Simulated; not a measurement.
Reaction (formal exchange of groups at the Si–O bond): `[F][Sc]([F])[O][SiH3]` + `BOC[SiH3]` → `BOC([SiH3])[SiH3]` + `[OH][Sc]([F])[F]`

Program: an electronic-structure code. Geometries: PBE0-D4/def2-TZVP. ΔE: electronic, gas phase. CCSD(T)/CBS adds triple-zeta CCSD(T) − MP2 to the extrapolated MP2 energy (def2 sets, frozen cores). Functionals use def2-TZVPP. For Sc outer-core shells are correlated without core-valence functions, which leaves a few kJ/mol of doubt a bond. Scalar relativity is left out up to krypton. One conformer a species, not always the lowest.

CCSD(T)/CBS gives +1.25 eV.

(1) Another level gave +1.24 eV. Which?
A. CAM-B3LYP/def2-TZVPP
B. PBE0/def2-TZVPP
C. MP2/def2-TZVPP
D. HF/def2-TZVPP

Largest T1 diagnostic among the species: 0.017.

Results:

(1) C. MP2/def2-TZVPP 1.24, HF/def2-TZVPP 1.53, CAM-B3LYP 1.31, PBE0 1.18 eV.

From PBE to PBE0 (25 % exact exchange), in def2-TZVPP and without D4, ΔE moves by +0.06 eV. The D4 term adds −0.09 eV with B3LYP and −0.05 eV with PBE0; it sums over pairs of atoms, weighted by their polarisabilities, and B3LYP, whose exchange is more repulsive, gets the larger term.

B3LYP here is the variant with VWN-RPA as its local correlation; programs differ in this.

CCSD(T)/CBS has its own doubt, a few kJ/mol and more with outer-core shells, so smaller differences from it don't rank the levels.

Wall times of runs on species here (5 to 14 atoms): PBE0-D4/def2-TZVPP single point (4 runs), 2 to 4.6 s each; CCSD(T)/def2-TZVPP single point (4 runs), 45 s to 17 min each. They ran on 2 to 4 threads of Arm Neoverse V1 or Arm Neoverse V2 (where recorded). Some hosts were shared with other jobs. The program was a development build.
